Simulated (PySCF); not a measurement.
Species: C₂H₈PSi₂ (doublet state).
Structure used (GFN2-xTB), in Å, numbered top down from 1:
```
atom  x, y, z in Å
C1    -1.680    0.744    1.441
C2    -1.299    0.794    0.174
Si3   -0.792   -0.713   -0.835
Si4    1.363   -1.258   -0.158
P5     2.621    0.518    0.372
H6    -1.760   -0.193    1.969
H7    -1.939    1.625    2.009
H8    -1.236    1.764   -0.306
H9    -1.684   -1.838   -0.523
H10   -1.024   -0.365   -2.245
H11    2.187   -1.915   -1.200
H12    1.789    0.974    1.379
H13    3.448   -0.136    1.269
```

The hyperfine couplings belong to this conformer and change with its torsions.

As a line formula: `C([SiH2][SiH]P)=C` [radical].

Method: UKS B3LYP, pcH-1 on C H P Si, non-relativistic, mean-field spin-orbit, GIAO (PySCF 2.14.0). The structure is a single GFN2-xTB conformer in the gas phase; no vibrational or solvent corrections. Couplings are sensitive to structure, and on GFN2-xTB geometries they can be far from those on DFT ones, by a factor of two or more for some ions and for spin on atoms past the first row. Stability of the SCF solution: not tested.

Computed for the main isotopes (class means, splittings of 0.05 mT or more): g = 2.0051; P5 31P +54.0 MHz (1.92 mT); H9/H10 1H +30.6 MHz (1.09 mT); H12/H13 1H +27.6 MHz (0.98 mT); H11 1H +22.6 MHz (0.81 mT); 36 first-order lines, 6.88 mT wide.

Problem. What changes when 1H at H11 is replaced by 2H?

Solution. Only the nuclear moment changes in this model. The ratio of g factors is 0.85744/5.58569 = 0.1535, so a goes from +22.6 to +3.5 MHz (0.124 mT). The spin goes from 1/2 to 1, so the 1:1 doublet becomes a 1:1:1 triplet. The spectrum then has 54 first-order lines over 6.32 mT.

Problem. Give position and intensity of the satellites from 29Si at Si4.

Solution. a = -379.0 MHz, or 13.50 mT in magnitude, and I = 1/2, so to first order each main line has two satellites, at ±6.75 mT. The isotope's abundance is about 4.7 %, shared among 2 lines, so each has 2.5 % of the main line's intensity. At 340 mT second-order shifts move them to lower field by up to 0.13 mT.

Problem. Give position and intensity of the satellites from 29Si at Si3.

Solution. a = -30.5 MHz, or 1.09 mT in magnitude, and I = 1/2, so to first order each main line has two satellites, at ±0.54 mT. The isotope's abundance is about 4.7 %, shared among 2 lines, so each has 2.5 % of the main line's intensity.

Nuclei that the bonding pattern makes equivalent are averaged, as if the motion that swaps them (rotation, inversion, ring flip) were fast. The 1H value of +30.6 MHz is a mean of couplings from 6.7 to 54.5 MHz in this one geometry, not an average over conformers. The 1H value of +27.6 MHz is a mean of couplings from 10.0 to 45.2 MHz in this one geometry, not an average over conformers.

Run time: the PySCF run behind this (13 atoms in its input) took 96 s of wall time on one thread of Arm Neoverse N1, with a peak memory of 0.79 GiB. The host was shared with other jobs, which can slow a run.
